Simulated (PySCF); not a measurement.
Computed magnetic data of one metal complex (SC-NEVPT2 in the d shell, PySCF, with spin-orbit coupling):

| T / K | χT / cm³ K mol⁻¹ | μeff / μB |
| --- | --- | --- |
| 2 | 1.842 | 3.84 |
| 5 | 1.842 | 3.84 |
| 10 | 1.843 | 3.84 |
| 20 | 1.844 | 3.84 |
| 30 | 1.844 | 3.84 |
| 50 | 1.846 | 3.84 |
| 75 | 1.848 | 3.84 |
| 100 | 1.850 | 3.85 |
| 150 | 1.854 | 3.85 |
| 200 | 1.858 | 3.85 |
| 250 | 1.862 | 3.86 |
| 300 | 1.865 | 3.86 |

Powder magnetisation at 2 K: 0.80 μB at 0.5 T, 1.47 μB at 1 T, 2.30 μB at 2 T, 2.67 μB at 3 T, 2.90 μB at 5 T, 2.96 μB at 7 T.

Q: Which of these complexes, all computed at model or optimised geometries, gave the data?
A. [VI5]3- (d3, square pyramidal)
B. [Ni(NCH)3]3+ (d7, trigonal planar)
C. [V(NCS)6]4- (d3, octahedral)
D. [V(NCH)4]2+ (d3, tetrahedral)

A: C. [V(NCS)6]4- (d3, octahedral) has NEVPT2: 2S+1 = 4, 3.86 μB at 300 K, 3.84 μB at 10 K, 2.96 μB at 7 T. The others: [Ni(NCH)3]3+ (d7, trigonal planar) has NEVPT2: 2S+1 = 4, 4.85 μB at 300 K, 3.92 μB at 10 K, 2.28 μB at 7 T; [VI5]3- (d3, square pyramidal) has NEVPT2: 2S+1 = 4, 3.90 μB at 300 K, 3.78 μB at 10 K, 2.90 μB at 7 T; [V(NCH)4]2+ (d3, tetrahedral) has NEVPT2: 2S+1 = 4, 3.71 μB at 300 K, 2.07 μB at 10 K, 1.28 μB at 7 T.

On [V(NCS)6]4-: The geometry optimisation stopped short of its thresholds.

Cost: 4 timed runs behind this (inputs of 6 to 19 atoms) needed 11 s to 2.4 min of wall time each, on one thread of Arm Neoverse N1 or Arm Neoverse V1. The hosts were shared with other jobs, which can slow a run.
